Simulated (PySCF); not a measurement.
One entry of a table of gas-phase calculations, keyed by method. Lists by class give the value and the number of equivalent atoms.

```json
{
 "formula": "C2H8O2SSi2",
 "smiles": "O[SiH](O)S[SiH]1CC1",
 "inchi": "InChI=1S/C2H8O2SSi2/c3-7(4)5-6-1-2-6/h3-4,6-7H,1-2H2",
 "charge": 0,
 "multiplicity": 1,
 "geometry_level": "GFN2-xTB",
 "atoms_angstrom": [
  ["O", 3.508, -0.856, 0.58],
  ["Si", 2.303, -0.252, -0.315],
  ["O", 2.06, 1.284, 0.114],
  ["S", 0.548, -1.449, 0.037],
  ["Si", -0.978, -0.007, -0.368],
  ["C", -2.685, -0.415, 0.29],
  ["C", -1.954, 0.691, 1.079],
  ["H", 3.629, -1.798, 0.666],
  ["H", 2.577, -0.202, -1.735],
  ["H", 2.258, 1.582, 0.998],
  ["H", -0.766, 0.748, -1.584],
  ["H", -3.557, -0.097, -0.261],
  ["H", -2.866, -1.336, 0.825],
  ["H", -1.691, 0.439, 2.097],
  ["H", -2.392, 1.677, 1.016]
 ],
 "electronic_structure_code": "PySCF",
 "results": {
  "GFN2-xTB geometry": {
   "point_group": "C1",
   "rotational_constants_GHz": [3.348, 0.801, 0.717]
  },
  "CAM-B3LYP/def2-SVPD ground state and vertical TDDFT (core frozen in the response)": {
   "dipole_D": 0.86,
   "homo_eV": -7.87,
   "lumo_eV": 0.5,
   "S1_eV": 5.59,
   "strongest_line_of_8_singlets_eV": 6.13,
   "T1_tda_eV": 5.15,
   "polarisability_au": 102.4,
   "r2_bohr2_about_centre_of_nuclear_charge": 1620.7,
   "singlets_eV_and_f": [
    [5.59, 0.005],
    [6.13, 0.058],
    [6.36, 0.016],
    [6.53, 0.052],
    [6.6, 0.02],
    [6.75, 0.036],
    [6.9, 0.005],
    [7.03, 0.041]
   ],
   "triplets_tda_eV": [5.15, 5.2, 6.12]
  },
  "PBE0/pcSseg-1 ground state and GIAO shieldings, non-relativistic": {
   "shift_vs_computed_TMS_C_by_class_ppm": [
    [-0.1, 2]
   ],
   "shift_vs_computed_TMS_H_by_class_ppm": [
    [5.33, 1],
    [4.0, 1],
    [2.2, 2],
    [0.84, 2],
    [0.65, 2]
   ],
   "shielding_other_nuclei_by_class_ppm": [
    ["O", 273.3, 2],
    ["Si", 374.0, 1],
    ["Si", 445.5, 1],
    ["S", 728.1, 1]
   ],
   "charges_hirshfeld_e_by_atom": [-0.3, 0.44, -0.29, -0.2, 0.3, -0.17, -0.17, 0.18, -0.08, 0.19, -0.06, 0.04, 0.04, 0.04, 0.04]
  }
 }
}
```

The 8 singlets span 5.59 to 7.03 eV, and their oscillator strengths add up to 0.23. The polarisability is 15.17 Å³ as a volume (1 au = 0.148185 Å³), or 1.28 au for each of the 80 electrons. No computed singlet falls in the visible range (750 to 380 nm, 1.65 to 3.26 eV); S1 lies 2.33 eV above its blue end. A dipole of 0.86 D is allowed in C1, and pure rotational transitions are dipole-allowed.

 NMR classes are plain means over equivalent atoms (diastereotopic ones count apart unless rotation or inversion swaps them), as if these changed places fast; in this geometry the members of some classes differ.

Conformer computed: `[OH:1][SiH:2]([OH:3])[S:4][SiH:5]1[CH2:6][CH2:7]1`: O1–Si2–S4–Si5 153°, Si2–S4–Si5–C6 -162°, H–O1–Si2–O3 162°, H–O3–Si2–O1 -28°.

One conformer stands for the species.

Wall time of the runs with 15 atoms in the input: PBE0/pcSseg-1 NMR shielding, 25 s; TDDFT CAM-B3LYP/def2-SVPD, 55 s. They ran on one thread of Arm Neoverse V1. The times give a sense of scale, and aren't a controlled comparison. The hosts were shared with other jobs.
